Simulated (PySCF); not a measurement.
Ga(H2O)Me3, C3H11GaO.
Structure used (PBE0-D3(BJ)/def2-SVP), in Å, numbered top down from 1:
```xyz
16
C3H11GaO angstrom
Ga    -0.0744   -0.0190   -0.2402
O     -0.0676    0.0061    1.9790
H      0.2853    0.8537    2.2781
H      0.5481   -0.6589    2.3121
C      1.9073   -0.0193   -0.4546
H      2.1597   -0.0825   -1.5270
H      2.3875   -0.8873    0.0282
H      2.3865    0.8966   -0.0713
C     -1.0463    1.6968   -0.4677
H     -1.2524    1.8702   -1.5372
H     -0.4689    2.5654   -0.1103
H     -2.0188    1.6893    0.0501
C     -1.0454   -1.7286   -0.4925
H     -2.0331   -1.7113   -0.0052
H     -0.4864   -2.5969   -0.1079
H     -1.2155   -1.9081   -1.5674
```

Method used: PBE0-D3(BJ)/def2-SVP geometry optimisation, gas phase (PySCF 2.14.0).

**Question.** Which atoms are bound to Ga1, and at what distances?

**Answer.** 4 atoms: C13 1.982 Å, C9 1.985 Å, C5 1.993 Å, O2 2.219 Å. The nearest atom not counted as bound is H16, at 2.58 Å (others tie with it).

**Question.** List the angles at Ga1.

**Answer.** 
```
     angle  degrees  distance of the outer atoms (Å)
C9–Ga1–C13    119.4                             3.43
 C5–Ga1–C9    118.3                             3.42
C5–Ga1–C13    118.2                             3.41
O2–Ga1–C13     98.0                             3.17
 O2–Ga1–C9     96.1                             3.13
 O2–Ga1–C5     96.0                             3.13
```

**Question.** Describe the arrangement about Ga1 in numbers.

**Answer.** Angles from 96.0° to 119.4°; τ4 = (360° − α − β)/141° = 0.87 with α and β the two widest (0 for a square, 1 for a tetrahedron).

**Question.** What are the other bond lengths?

**Answer.** O2–H3, O2–H4 0.966 Å; C5–H6 and 8 like bonds 1.103 Å.

Point group: near Cs, missed by 0.31 Å at most; the miss may be what the optimiser left on a soft mode. Charge 0, singlet. No frequency check.

Timing: the PBE0-D3(BJ)/def2-SVP geometry optimisation behind this (16 atoms in its input) needed 69 s of wall time on one thread of Intel Xeon Platinum 8375C, with a peak memory of 0.55 GiB. The host was shared, so the time is rough.
